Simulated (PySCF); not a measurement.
# SiGeH4SO

SiGeH4SO is a germylene (divalent Ge1, bonded to 1 O + 1 S), neutral, singlet. The structure, one conformer, was relaxed in the gas phase by PBE0-D3(BJ)/def2-SVP. No frequency run checks that it is a minimum.

SMILES: [OH][Ge][S][SiH3]

```tsv
atom	x (Å)	y (Å)	z (Å)
Ge1	1.131	1.652	1.158
O2	1.002	1.241	-0.591
S3	-0.210	-0.012	1.841
Si4	-0.728	-0.984	-0.023
H5	1.502	1.820	-1.179
H6	-1.616	-2.106	0.406
H7	0.463	-1.554	-0.711
H8	-1.497	-0.086	-0.928
```

Shieldings: GIAO PBE0/pcSseg-2. Shifts are against computed references at the same level: H TMS (σ 31.24 ppm), Si TMS (σ 341.3 ppm). Core levels by delta-SCF with SCAN, pcX-2 on the ionised atom and pcseg-1 elsewhere, spin-free X2C (2p3/2 is the spin-free 2p value less a third of a first-order spin-orbit splitting); from the vacuum level, for chosen atoms.

(1) Give the shieldings and core levels atom by atom.

(2) By CAM-B3LYP/def2-SVPD (TDDFT singlets, Tamm-Dancoff triplets, ionisation by delta-SCF), where does absorption start, and what does vertical ionisation take?

## Answers

(1) 
| atoms | bonded to | σ (ppm) | δ (ppm) | core level (eV) |
| --- | --- | --- | --- | --- |
| Ge1 | 1 O + 1 S | 761.5 | - | - |
| O2 | 1 Ge + 1 H | 57.4 | - | 1s 538.09 |
| S3 | 1 Ge + 1 Si | 416.4 | - | 2p3/2 168.29 |
| Si4 | 1 S + 3 H | 406.6 | -65.3 | 2p3/2 106.95 |
| H5 | 1 O | 24.53 | 6.71 | - |
| H6 H7 H8 | 1 Si | 26.44 | 4.80 | - |

Values are those of this one static structure, with the three H of a rotating XH3 group averaged; atoms that internal rotation interchanges would show their mean in an NMR spectrum.

(2) The lowest singlet lies at 3.99 eV (f 0.026), the strongest of the first 6 at 5.90 eV (f 0.124), the lowest triplet at 2.91 eV; vertical ionisation takes 9.48 eV.

Shieldings and excitations lack spin-orbit coupling, which matters at and next to atoms heavier than Zn.

Run times: 3 timed runs behind this (inputs of 8 atoms) took 13 to 59 s of wall time each, on one thread of Arm Neoverse V2. Among them: PBE0/pcSseg-2 NMR shielding, 28 s; TDDFT CAM-B3LYP/def2-SVPD, 59 s. This isn't a like-for-like benchmark. The hosts were shared, so the times are rough.
